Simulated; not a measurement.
Calculation: the program with PBE0-D3(BJ)/def2-TZVP. In this run the bonds changed from the drawn structure [AlH2][Si]Cl. No frequencies were computed at this level; a stability line speaks of the orbitals, not of the geometry.

Input:
```yaml
crystal:
  periodic: [false, false, false]
  atoms:
    - { symbol: Al, position_ang: [-0.870802, -0.018278, 0.148162] }
    - { symbol: Si, position_ang: [1.262873, -1.030848, 0.314205] }
    - { symbol: Cl, position_ang: [2.73648, 0.346078, -0.284163] }
    - { symbol: H, position_ang: [-0.980272, 1.584678, 0.10871] }
    - { symbol: H, position_ang: [-2.148279, -0.88163, -0.286914] }
basis:
  gaussian: { orbitals: def2-tzvp }
hamiltonian:
  xc: pbe0
  dispersion: d3bj
relax:
  max_steps: 150
```

Output:

```
Functional definition: PBE0
903 factors; their error is unknown
mean field evaluation 1: about -27017.8678 eV, gradient 1.4e1 eV
mean field evaluation 2: about -27018.1507 eV, gradient 1.2e1 eV
mean field evaluation 4: about -27018.5023 eV, gradient 7.3e-1 eV
mean field evaluation 8: about -27018.5865 eV, gradient 1.0e-1 eV
mean field evaluation 16: about -27018.5866 eV, gradient 1.2e-4 eV
mean field -27018.58655594 eV, -992.9147420749 hartree, gradient 1.1e-5 eV, S^2 0.000000; 0 other end points of the search recorded, 0 dependent functions left out
reference -27018.58658747 eV, -992.9147432338 hartree; 23, 23 occupied and 100, 100 virtual orbitals, 903 factors
relax step   1: F+E_penalty+E_count = -27018.69519842 eV  Δ(F+E_penalty+E_count) = +0.000e0 eV  max|allowed force component| = 2.005e0 eV/Å  Δτ_max = 0.0000 Å  (29 SCF iters, accepted)
these checks for a lower state are left out or cut short: starts, cluster_reference, orbital_swaps, neighbouring_geometries, increment
903 factors; their error is unknown
mean field -27018.94233097 eV, -992.9278165662 hartree, gradient 1.8e-5 eV, S^2 0.000000; 0 other end points of the search recorded, 0 dependent functions left out
reference -27018.94236264 eV, -992.9278177301 hartree; 23, 23 occupied and 100, 100 virtual orbitals, 903 factors
relax step   2: F+E_penalty+E_count = -27019.05097247 eV  Δ(F+E_penalty+E_count) = -3.558e-1 eV  max|allowed force component| = 2.966e-1 eV/Å  Δτ_max = 0.1947 Å  (30 SCF iters, accepted)
these checks for a lower state are left out or cut short: starts, cluster_reference, orbital_swaps, neighbouring_geometries, increment
903 factors; their error is unknown
mean field -27018.95116147 eV, -992.9281410811 hartree, gradient 8.9e-5 eV, S^2 0.000000; 0 other end points of the search recorded, 0 dependent functions left out
reference -27018.95119314 eV, -992.9281422449 hartree; 23, 23 occupied and 100, 100 virtual orbitals, 903 factors
relax step   3: F+E_penalty+E_count = -27019.05981394 eV  Δ(F+E_penalty+E_count) = -8.841e-3 eV  max|allowed force component| = 1.613e-1 eV/Å  Δτ_max = 0.0189 Å  (28 SCF iters, accepted)
these checks for a lower state are left out or cut short: starts, cluster_reference, orbital_swaps, neighbouring_geometries, increment
903 factors; their error is unknown
mean field evaluation 32: about -27018.8530 eV, gradient 2.8e0 eV
mean field -27018.96649059 eV, -992.9287044159 hartree, gradient 8.8e-6 eV, S^2 0.000000; 0 other end points of the search recorded, 0 dependent functions left out
reference -27018.96652228 eV, -992.9287055805 hartree; 23, 23 occupied and 100, 100 virtual orbitals, 903 factors
relax step   4: F+E_penalty+E_count = -27019.07519598 eV  Δ(F+E_penalty+E_count) = -1.538e-2 eV  max|allowed force component| = 9.655e-2 eV/Å  Δτ_max = 0.0630 Å  (32 SCF iters, accepted)
these checks for a lower state are left out or cut short: starts, cluster_reference, orbital_swaps, neighbouring_geometries, increment
903 factors; their error is unknown
mean field -27018.98417499 eV, -992.9293543056 hartree, gradient 2.0e-5 eV, S^2 0.000000; 0 other end points of the search recorded, 0 dependent functions left out
reference -27018.98420660 eV, -992.9293554674 hartree; 23, 23 occupied and 100, 100 virtual orbitals, 903 factors
relax step   5: F+E_penalty+E_count = -27019.09404073 eV  Δ(F+E_penalty+E_count) = -1.884e-2 eV  max|allowed force component| = 1.490e-1 eV/Å  Δτ_max = 0.1359 Å  (30 SCF iters, accepted)
these checks for a lower state are left out or cut short: starts, cluster_reference, orbital_swaps, neighbouring_geometries, increment
903 factors; their error is unknown
mean field -27019.00030179 eV, -992.9299469545 hartree, gradient 8.1e-5 eV, S^2 0.000000; 0 other end points of the search recorded, 0 dependent functions left out
reference -27019.00033328 eV, -992.9299481117 hartree; 23, 23 occupied and 100, 100 virtual orbitals, 903 factors
relax step   6: F+E_penalty+E_count = -27019.11168162 eV  Δ(F+E_penalty+E_count) = -1.764e-2 eV  max|allowed force component| = 3.202e-1 eV/Å  Δτ_max = 0.1954 Å  (32 SCF iters, accepted)
these checks for a lower state are left out or cut short: starts, cluster_reference, orbital_swaps, neighbouring_geometries, increment
903 factors; their error is unknown
mean field -27019.02792478 eV, -992.9309620808 hartree, gradient 1.7e-5 eV, S^2 0.000000; 0 other end points of the search recorded, 0 dependent functions left out
reference -27019.02795618 eV, -992.9309632347 hartree; 23, 23 occupied and 100, 100 virtual orbitals, 903 factors
relax step   7: F+E_penalty+E_count = -27019.13992729 eV  Δ(F+E_penalty+E_count) = -2.825e-2 eV  max|allowed force component| = 3.342e-1 eV/Å  Δτ_max = 0.1328 Å  (31 SCF iters, accepted)
these checks for a lower state are left out or cut short: starts, cluster_reference, orbital_swaps, neighbouring_geometries, increment
903 factors; their error is unknown
mean field evaluation 64: about -27019.0807 eV, gradient 8.5e-5 eV
mean field -27019.08066270 eV, -992.9329001634 hartree, gradient 8.5e-5 eV, S^2 0.000000; 0 other end points of the search recorded, 0 dependent functions left out
reference -27019.08069383 eV, -992.9329013077 hartree; 23, 23 occupied and 100, 100 virtual orbitals, 903 factors
relax step   8: F+E_penalty+E_count = -27019.19407660 eV  Δ(F+E_penalty+E_count) = -5.415e-2 eV  max|allowed force component| = 2.435e-1 eV/Å  Δτ_max = 0.1945 Å  (31 SCF iters, accepted)
these checks for a lower state are left out or cut short: starts, cluster_reference, orbital_swaps, neighbouring_geometries, increment
903 factors; their error is unknown
mean field -27019.12968688 eV, -992.9347017689 hartree, gradient 9.9e-6 eV, S^2 0.000000; 0 other end points of the search recorded, 0 dependent functions left out
reference -27019.12971789 eV, -992.9347029085 hartree; 23, 23 occupied and 100, 100 virtual orbitals, 903 factors
relax step   9: F+E_penalty+E_count = -27019.24515689 eV  Δ(F+E_penalty+E_count) = -5.108e-2 eV  max|allowed force component| = 3.871e-1 eV/Å  Δτ_max = 0.1952 Å  (31 SCF iters, accepted)
these checks for a lower state are left out or cut short: starts, cluster_reference, orbital_swaps, neighbouring_geometries, increment
903 factors; their error is unknown
mean field -27019.20127722 eV, -992.9373326652 hartree, gradient 2.4e-5 eV, S^2 0.000000; 0 other end points of the search recorded, 0 dependent functions left out
reference -27019.20130782 eV, -992.9373337899 hartree; 23, 23 occupied and 100, 100 virtual orbitals, 903 factors
relax step  10: F+E_penalty+E_count = -27019.31859478 eV  Δ(F+E_penalty+E_count) = -7.344e-2 eV  max|allowed force component| = 1.841e-1 eV/Å  Δτ_max = 0.1951 Å  (30 SCF iters, accepted)
these checks for a lower state are left out or cut short: starts, cluster_reference, orbital_swaps, neighbouring_geometries, increment
903 factors; their error is unknown
mean field -27019.21425381 eV, -992.9378095462 hartree, gradient 1.6e-5 eV, S^2 0.000000; 0 other end points of the search recorded, 0 dependent functions left out
reference -27019.21428371 eV, -992.9378106450 hartree; 23, 23 occupied and 100, 100 virtual orbitals, 903 factors
relax step  11: F+E_penalty+E_count = -27019.33374621 eV  Δ(F+E_penalty+E_count) = -1.515e-2 eV  max|allowed force component| = 2.599e-1 eV/Å  Δτ_max = 0.1950 Å  (30 SCF iters, accepted)
these checks for a lower state are left out or cut short: starts, cluster_reference, orbital_swaps, neighbouring_geometries, increment
903 factors; their error is unknown
mean field -27019.22035546 eV, -992.9380337777 hartree, gradient 1.3e-5 eV, S^2 0.000000; 0 other end points of the search recorded, 0 dependent functions left out
reference -27019.22038555 eV, -992.9380348837 hartree; 23, 23 occupied and 100, 100 virtual orbitals, 903 factors
relax step  12: F+E_penalty+E_count = -27019.33913269 eV  Δ(F+E_penalty+E_count) = -5.386e-3 eV  max|allowed force component| = 2.408e-1 eV/Å  Δτ_max = 0.0776 Å  (30 SCF iters, accepted)
these checks for a lower state are left out or cut short: starts, cluster_reference, orbital_swaps, neighbouring_geometries, increment
903 factors; their error is unknown
mean field evaluation 96: about -27019.2250 eV, gradient 2.3e-5 eV
mean field -27019.22503276 eV, -992.9382056653 hartree, gradient 1.3e-5 eV, S^2 0.000000; 0 other end points of the search recorded, 0 dependent functions left out
reference -27019.22506290 eV, -992.9382067731 hartree; 23, 23 occupied and 100, 100 virtual orbitals, 903 factors
relax step  13: F+E_penalty+E_count = -27019.34371334 eV  Δ(F+E_penalty+E_count) = -4.581e-3 eV  max|allowed force component| = 1.137e-2 eV/Å  Δτ_max = 0.0277 Å  (29 SCF iters, accepted)
these checks for a lower state are left out or cut short: starts, cluster_reference, orbital_swaps, neighbouring_geometries, increment
903 factors; their error is unknown
mean field -27019.22505824 eV, -992.9382066018 hartree, gradient 1.6e-5 eV, S^2 0.000000; 0 other end points of the search recorded, 0 dependent functions left out
reference -27019.22508836 eV, -992.9382077086 hartree; 23, 23 occupied and 100, 100 virtual orbitals, 903 factors
relax step  14: F+E_penalty+E_count = -27019.34380608 eV  Δ(F+E_penalty+E_count) = -9.274e-5 eV  max|allowed force component| = 2.306e-3 eV/Å  Δτ_max = 0.0052 Å  (25 SCF iters, accepted)
903 factors; their error is unknown
mean field -27019.22505824 eV, -992.9382066018 hartree, gradient 1.6e-5 eV, S^2 0.000000; 1 other end points of the search recorded, 0 dependent functions left out
reference -27019.22508836 eV, -992.9382077086 hartree; 23, 23 occupied and 100, 100 virtual orbitals, 903 factors
Total energy: -27019.34383619 eV, -992.9425716111 hartree
Atom 0 at    -0.622310     0.072683     0.157366 Å, force    -0.001725    -0.000440    -0.001320 eV/Å
Atom 1 at     1.418001    -1.014365     1.005349 Å, force     0.000970    -0.000190     0.000225 eV/Å
Atom 2 at     1.637890     0.094965    -0.873168 Å, force    -0.000666    -0.000039     0.000411 eV/Å
Atom 3 at    -0.900444     1.579152     0.574549 Å, force     0.000041    -0.001637    -0.001027 eV/Å
Atom 4 at    -1.533138    -0.732435    -0.864096 Å, force     0.001380     0.002306     0.001711 eV/Å
Dipole moment:     0.100105    -0.155750     0.206410 e Å
```

Cost: roughly 40 core-seconds.
